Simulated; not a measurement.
## Nudged elastic band run: Cl₃Si

Input:

```yaml
crystal:
  periodic: [false, false, false]
  atoms:
    - { symbol: Cl, position_ang: [-1.535555, -0.597308, 1.035516] }
    - { symbol: Si, position_ang: [0.1185, 0.397501, 0.317068] }
    - { symbol: Cl, position_ang: [1.705466, -0.91156, 0.21887] }
    - { symbol: Cl, position_ang: [-0.288411, 1.111377, -1.571463] }
magnetization:
  spin_polarized: true
  initial_magnetization: 1
basis:
  gaussian: { orbitals: def2-SVP }
hamiltonian:
  xc: pbe0
  dispersion: d4
neb:
  order_check: false
  images: 9
  f_tol: 0.05
  max_iterations: 36
  initial_path: idpp
  max_displacement: 0.5
  optimiser: fire
  final_atoms:
    - { symbol: Cl, position_ang: [-1.45660157, -0.33238982, 1.24692762] }
    - { symbol: Si, position_ang: [-0.11839627, -0.3973746, -0.31726449] }
    - { symbol: Cl, position_ang: [1.78443203, -0.6465991, 0.43031589] }
    - { symbol: Cl, position_ang: [-0.2094342, 1.37637351, -1.35998801] }
```

Launched with:

```bash
$ dft run input.yaml --threads 1 --pin off --max-ram 2048MiB --backend cpu --events-out ev --progress --plain --runs-dir out
```

Output, in part (warnings, iteration lines, the closing report on the highest movable image, with atoms numbered from 0):

```
NEB end point (image 0): max|allowed force component| = 9.941e-3 eV/Å (the criterion of neb.relax_end_points is 1.000e-2)
NEB end point (image 10): max|allowed force component| = 9.890e-3 eV/Å (the criterion of neb.relax_end_points is 1.000e-2)
NEB iter   1: max|band force component| = 7.898e-1 eV/Å  barrier→ = 1.4368 eV  barrier← = 1.4368 eV  Δτ_max = 0.0126 Å  (444 SCF iters)
NEB iter   2: max|band force component| = 4.873e-1 eV/Å  barrier→ = 1.4298 eV  barrier← = 1.4298 eV  CI = image 5  Δτ_max = 0.0187 Å  (279 SCF iters)
NEB iter   3: max|band force component| = 2.149e-1 eV/Å  barrier→ = 1.4242 eV  barrier← = 1.4242 eV  CI = image 5  Δτ_max = 0.0034 Å  (275 SCF iters)
NEB iter   4: max|band force component| = 1.253e-1 eV/Å  barrier→ = 1.4241 eV  barrier← = 1.4241 eV  CI = image 5  Δτ_max = 0.0047 Å  (229 SCF iters)
NEB iter   5: max|band force component| = 1.112e-1 eV/Å  barrier→ = 1.4240 eV  barrier← = 1.4240 eV  CI = image 5  Δτ_max = 0.0004 Å  (233 SCF iters)
NEB iter   6: max|band force component| = 8.962e-2 eV/Å  barrier→ = 1.4240 eV  barrier← = 1.4240 eV  CI = image 5  Δτ_max = 0.0008 Å  (195 SCF iters)
NEB iter   7: max|band force component| = 5.006e-2 eV/Å  barrier→ = 1.4240 eV  barrier← = 1.4240 eV  CI = image 5  Δτ_max = 0.0010 Å  (196 SCF iters)
NEB iter   8: max|band force component| = 1.757e-2 eV/Å  barrier→ = 1.4240 eV  barrier← = 1.4240 eV  CI = image 5  Δτ_max = 0.0000 Å  (496 SCF iters)
Total energy: -45417.18833506 eV, -1669.0508864373 hartree
Atom 0 at    -1.570294    -0.487927     1.197765 Å, force    -0.004061    -0.001097     0.002891 eV/Å
Atom 1 at     0.000037     0.000045    -0.000070 Å, force    -0.000120    -0.000135     0.000214 eV/Å
Atom 2 at     1.831469    -0.817662     0.340638 Å, force     0.004502    -0.001681     0.000426 eV/Å
Atom 3 at    -0.261212     1.305554    -1.538343 Å, force    -0.000320     0.002913    -0.003531 eV/Å
Dipole moment:     0.000037     0.000042    -0.000066 e Å
```

The forces met the threshold. Another band between the same ends (9 images) ends at a top of the same energy, where a vibrational analysis finds 1 clearly imaginary mode.

Final band (atoms are numbered from 1 in the order of the input):

```csv
image,path coordinate (Å),energy (kJ/mol),height of Si2 over the plane of its neighbours (Å)
0,0.00,0.0,0.70
1,0.13,5.2,0.58
2,0.26,21.4,0.45
3,0.39,50.4,0.30
4,0.52,94.6,0.15
5,0.65,137.4,0.00
6,0.78,94.6,-0.15
7,0.92,50.4,-0.30
8,1.05,21.4,-0.45
9,1.18,5.2,-0.58
10,1.30,0.0,-0.70
```

The run took 4.4 min on 1 thread of Arm Neoverse V2 (shared host), peak memory 0.3 GiB.
